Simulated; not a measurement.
The numbers below are computed, except where a source is named.
How relativity changes the ionisation of the thorium ion Th+ ([Rn] 6d1 7s2) to Th2+ ([Rn] 5f1 6d1). Spin-unpolarised spherical Kohn-Sham, PBE, point nucleus unless stated (finite: rms radius 5.7848 fm), a radial shooting solver on a logarithmic mesh with Libxc functionals. A level marked "c x" has the speed of light scaled by that factor and shares open shells by 2j + 1; other Dirac levels either fill j = l - 1/2 first or share by 2j + 1.

level                               E(Th+) (hartree)  E(Th2+) (hartree)  IE (eV)   HOMO  <r> HOMO (bohr)
non-rel.                                 -24363.2844        -24363.1741    3.003     7s            4.118
scalar-rel.                              -26447.3855        -26446.9444   12.003     6d            2.849
scalar-rel., finite nucleus              -26433.2362        -26432.7963   11.972     6d            2.849
Dirac, 2j+1 shares                       -26536.2951        -26535.8474   12.185  6d5/2            2.907
Dirac, low j first                       -26536.3090        -26535.8730   11.864  6d3/2            2.798
Dirac, 2j+1 shares, finite nucleus       -26521.8894        -26521.4428   12.153  6d5/2            2.906
Dirac, c x 1.25                          -25622.7032        -25622.3853    8.649  7s1/2            3.881
Dirac, c x 2                             -24812.5425        -24812.3538    5.134  7s1/2            4.031
Dirac, c x 100                           -24363.4551        -24363.3447    3.004  7s1/2            4.118

NIST Atomic Spectra Database: 12.1 eV (measured). The relativistic part of the total energy of Th+ is -2159 hartree (Dirac, 2j+1 shares, finite nucleus), 8.9 % of the non-relativistic value. Spin polarisation and multiplet splitting of open shells are left out at every level.

Beside tabulated values, note that relativity, absent from the non-relativistic runs, is large for the heavy elements, and spin-unpolarised runs miss the spin-polarisation part of the exchange energy of open shells, and scalar-relativistic runs lack spin-orbit coupling.

Timing: 18 timed runs behind this took 0.15 to 0.26 s of wall time each (median 0.24 s), on one thread (processor not recorded).
